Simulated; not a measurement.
Exchange energies: the exact (Fock) value of the Kohn-Sham orbitals and density-functional approximations, as 100 (|E| - |E exact|)/|E exact|, negative where the magnitude is too small. Species: Ho57+ [Ne]; Lr2+ [Rn] 5f14 7s1. Calculated with a radial shooting solver on a logarithmic mesh with Libxc functionals: non-relativistic Kohn-Sham, exchange-only PBE, spin-polarised, spherical densities, point nucleus. Every spin shell is full or empty, so the densities are truly spherical. Functionals are evaluated on that one density, not self-consistently.

| functional | Ho57+ | Lr2+ |
|---|---|---|
| exact (hartree) | -111.915 | -519.425 |
| LDA | -8.09 | -3.36 |
| PBE | -1.06 | -0.30 |
| RPBE | -0.46 | -0.20 |
| OPTX | +0.02 | +2.22 |
| AM05 | -7.00 | -3.20 |
| SOGGA | -3.85 | -1.59 |
| B86b | -0.44 | +0.01 |
| G96 | -0.11 | +0.51 |
| r2SCAN | -0.05 | -0.22 |

Of two timed runs behind this, the shorter took 0.09 s of wall time and the longer 0.39 s, on one thread (processor not recorded).
